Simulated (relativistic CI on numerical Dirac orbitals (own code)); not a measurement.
# Th XLIV: sensitivity of the levels to the model

Base calculation: Dirac-Coulomb-Breit CI, orbitals from a KLI potential per configuration, a model potential for QED, unscaled Slater integrals.

Configurations in the expansion (outside the closed core [Ar] 3d10): 4s2 4p6 4d10 4f, 4s2 4p6 4d9 4f2, 4s2 4p6 4d10 5s, 4s2 4p5 4d10 4f2, 4s2 4p6 4d10 5p, 4s 4p6 4d10 4f2, 4s2 4p6 4d10 5d, 4s2 4p6 4d9 4f 5s, 4s2 4p6 4d10 5f, 4s2 4p6 4d9 4f 5p, 4s2 4p6 4d10 5g, 4s2 4p6 4d10 6s, 4s2 4p5 4d10 4f 5s, 4s2 4p6 4d10 6p, 4s2 4p6 4d9 4f 5f, 4s2 4p6 4d10 6d, 4s2 4p6 4d10 6f, 4s 4p6 4d10 5s2, 4s2 4p6 4d10 7s, 4s2 4p5 4d10 4f 5d, 4s2 4p6 4d10 7p, 4p6 4d10 4f3, 4p6 4d9 4f4, 4p5 4d10 4f4. Double excitations out of closed p, d and f shells are left out; levels of such configurations are missing from the list, as are those of other unlisted configurations, and high levels can miss mixing partners. These lack a partner that the ground configuration has and come out too high: 4s2 4p6 4d9 4f 5s, 4s2 4p6 4d9 4f 5p, 4s2 4p5 4d10 4f 5s, 4s2 4p6 4d9 4f 5f, 4s2 4p5 4d10 4f 5d.

Variants: (1) valence Slater integrals scaled by 0.9; (2) configuration mixing switched off; (3) only the first 3 configurations. Shifts of the energy above 4s2 4p6 4d10 4f 2F°_5/2, in cm⁻¹, for the lowest level and the first level of each name with at least 55 % of one term (blank where a level changes its place among those of its configuration and J or its character, or is not in the variant):

```tsv
Level	Base	Δ(1)	Δ(2)	Δ(3)
4s2 4p6 4d10 4f 2F°_5/2	0	0	0	0
4s2 4p6 4d10 4f 2F°_7/2	107746	+2	0	0
4s2 4p6 4d9 4f2 4F_3/2	2199161	+13363	-1105	-1105
4s2 4p6 4d9 4f2 4P_1/2	2311139	+2748	-399	-411
4s2 4p6 4d9 4f2 4K_15/2	2331306	+8838	-1762	-1762
4s2 4p6 4d9 4f2 2D_3/2	2384175	+3864	-898	-898
4s2 4p6 4d9 4f2 4I_15/2	2442699	+1330	-1712	-1712
4s2 4p6 4d9 4f2 2K_15/2	2516583	-2597	-1667	-1667
```

At this charge energies of transitions that change n are usually good to better than 1 %, and those within a shell (Δn = 0) to a few per cent.

Ionisation energy from the two ground configurations alone: base 2038.29 eV. The NIST ASD value (theoretical) is 2060 eV.

LS names give the leading component of a level, which can be under half, so a name can repeat, a term be missing and a line seem to break the LS rules.

Cost: 4 timed runs behind this took 0.24 to 3.5 s of wall time each, on one thread of Intel Xeon Platinum 8223CL (Skylake/Cascade Lake). The hosts were shared with other jobs.
